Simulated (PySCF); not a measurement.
Screening by computed properties: pick the candidate that meets the target.

All species are isolated and taken at one optimised geometry, non-relativistic unless stated; the electronic structure was computed with PySCF and density fitting.

The conformers computed, where there is a choice (atom-mapped SMILES and torsion angles):
- `[CH3:1][S:2][SiH2:3]/[CH:4]=[CH:5]\[SiH3:6]`: C1–S2–Si3–C4 -61°, S2–Si3–C4–C5 107°
- `[CH2:1]=[CH:2][SiH2:3][S:4][SiH2:5][CH3:6]`: C1–C2–Si3–S4 -117°, C2–Si3–S4–Si5 -170°, Si3–S4–Si5–C6 -174°
- `[SiH3:1][S:2][SiH2:3][CH:4]1[CH2:5][CH2:6]1`: Si1–S2–Si3–C4 -176°, S2–Si3–C4–C5 145°

The conformers of `CNC1CCCC1` aren't listed.

Question: Wanted: smallest rotational constant above 1 GHz (PBE0-D3(BJ)/def2-SVP) and lowest singlet excitation below 6 eV (TDDFT PBE0/def2-SVPD), at PBE0-D3(BJ)/def2-SVP geometries. Which candidate meets both?
A. `C=C[SiH2]S[SiH2]C`
B. `N#[C][GeH3]`
C. `N#CC(Cl)=[Se]`
D. `S([SiH2]/C=C\[SiH3])C`

Answer: C. Computed values:
```csv
species,smallest rotational constant,lowest singlet excitation
C=C[SiH2]S[SiH2]C,0.672 GHz,5.34 eV
S([SiH2]/C=C\[SiH3])C,0.842 GHz,4.42 eV
N#CC(Cl)=[Se],1.180 GHz,1.79 eV
N#[C][GeH3],3.595 GHz,7.15 eV
```

Question: Wanted: dipole moment below 2 D (PBE0/def2-SVPD) and HOMO–LUMO gap below 6 eV (PBE0/def2-SVPD), at PBE0-D3(BJ)/def2-SVP geometries. Which candidate meets both?
A. `C=C[SiH2]S[SiH2]C`
B. `N#[C][GeH3]`
C. `S([SiH2]/C=C\[SiH3])C`
D. `N#CC(Cl)=[Se]`

Answer: C. Computed values:
```
              species  dipole moment  HOMO–LUMO gap
    C=C[SiH2]S[SiH2]C         0.27 D        6.40 eV
S([SiH2]/C=C\[SiH3])C         1.54 D        5.49 eV
        N#CC(Cl)=[Se]         2.40 D        3.39 eV
          N#[C][GeH3]         3.91 D        9.36 eV
```

Question: Wanted: lowest triplet excitation (Tamm–Dancoff) above 5 eV (TDA PBE0/def2-SVPD) and electronic spatial extent ⟨r²⟩ about the centre of nuclear charge above 600 bohr² (PBE0/def2-SVPD), at PBE0-D3(BJ)/def2-SVP geometries. Which candidate meets both?
A. `N#CC(Cl)=[Se]`
B. `C=C[SiH2]S[SiH2]C`
C. `[SiH3]S[SiH2]C1CC1`
D. `C(/[SiH2]SC)=C/[SiH3]`
E. `N#[C][GeH3]`

Answer: C. Computed values:
```
              species  lowest triplet excitation (Tamm–Dancoff)  electronic spatial extent ⟨r²⟩ about the centre of nuclear charge
        N#CC(Cl)=[Se]                                   1.32 eV                                                          832 bohr²
C(/[SiH2]SC)=C/[SiH3]                                   3.79 eV                                                         1447 bohr²
    C=C[SiH2]S[SiH2]C                                   4.15 eV                                                         1730 bohr²
   [SiH3]S[SiH2]C1CC1                                   5.49 eV                                                         1663 bohr²
          N#[C][GeH3]                                   5.82 eV                                                          340 bohr²
```

Question: Wanted: HOMO energy between -7.5 eV and -7 eV (PBE0/def2-SVPD) and static isotropic polarisability above 113 au (PBE0/def2-SVPD), at PBE0-D3(BJ)/def2-SVP geometries. Which candidate meets both?
A. `CS[SiH2]/C=C\[SiH3]`
B. `C=C[SiH2]S[SiH2]C`
C. `N#CC(Cl)=[Se]`
D. `CNC1CCCC1`
E. `N#[C][GeH3]`
F. `[SiH3]S[SiH2]C1CC1`

Answer: B. Computed values:
```
            species  HOMO energy  static isotropic polarisability
        N#[C][GeH3]     -9.72 eV                          45.8 au
      N#CC(Cl)=[Se]     -7.64 eV                          73.2 au
 [SiH3]S[SiH2]C1CC1     -7.32 eV                         112.0 au
  C=C[SiH2]S[SiH2]C     -7.20 eV                         116.3 au
CS[SiH2]/C=C\[SiH3]     -6.91 eV                         114.2 au
          CNC1CCCC1     -6.38 eV                          80.0 au
```

Wall-clock times: PBE0-D3(BJ)/def2-SVP geometry optimisation (4 runs, 5 to 16 atoms), 6.9 to 99 s each; TDDFT PBE0/def2-SVPD (6 runs, 5 to 20 atoms), 21 s to 2.7 min each. They ran on one thread (processor not recorded). The times give a sense of scale, and aren't a controlled comparison.
